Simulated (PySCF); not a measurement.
Geometry (Å), atoms numbered from 1 in this order:
```xyz
14

C    -2.4907    0.0418   -0.4181
Si   -0.9569   -0.5134    0.5567
Si    0.8976    0.7139   -0.0742
C     2.5124   -0.2819   -0.0603
F     1.1259    1.8916    1.0230
H    -2.7258    1.0849   -0.2242
H    -3.3636   -0.5458   -0.1490
H    -2.3413   -0.0665   -1.4890
H    -1.2738   -0.4083    1.9900
H    -0.7549   -1.9489    0.2931
H     0.8232    1.4988   -1.3099
H     2.5244   -1.0365   -0.8406
H     2.6476   -0.7919    0.8902
H     3.3751    0.3619   -0.2099
```

[PySCF 2.14.0 with density-fitted response routines: GFN2-xTB structure; σ from GIAO-PBE0/pcSseg-1; non-relativistic Hamiltonian; a single conformation; rapidly exchanging positions averaged; in vacuum]

List the cross peaks expected in HSQC, COSY and HMBC spectra.

Answers



HSQC (one-bond C–H):
```csv
δH,δC
0.46 (H12/H13/H14),3.0 (C4)
0.22 (H6/H7/H8),-10.2 (C1)
```

COSY cross peaks (H two or three bonds apart, from the bond graph; peaks can be absent where the dihedral angle is near 90°):
```csv
δH,δH
5.74 (H11),4.08 (H9)
5.74 (H11),3.69 (H10)
5.74 (H11),0.46 (H12/H13/H14)
4.08 (H9),3.69 (H10)
4.08 (H9),0.22 (H6/H7/H8)
3.69 (H10),0.22 (H6/H7/H8)
```

HMBC (two and three bonds, from the bond graph; two-bond peaks within aromatic rings are usually weak or absent):
```csv
δH,δC
5.74 (H11),"3.0 (C4), -10.2 (C1)"
4.08 (H9),"3.0 (C4), -10.2 (C1)"
3.69 (H10),"3.0 (C4), -10.2 (C1)"
```

Referencing at the same level of theory: TMS for 1H, 13C.

Shifts are as computed. Against solution values, carbons near 30 ppm lie about +3 ppm off and those near 130 ppm about +5 ppm (rms about the fit 2.1 ppm; single classes can miss by 10 ppm). Of 1328 compounds with measured shifts, 309 miss one by over three times the rms of a fit or turn the order of signals round; such compounds aren't used in these exercises. Signals without a measured value on file couldn't be tested in this way; 1H shifts scatter by 0.2 ppm about their fit, and single ones miss by 0.5 ppm.

The PBE0/pcSseg-1 NMR shielding run behind this (14 atoms in its input) took 14 s on one thread of Intel Xeon Platinum 8488C, with a peak memory of 0.69 GiB. The host was shared with other jobs, which can slow a run.
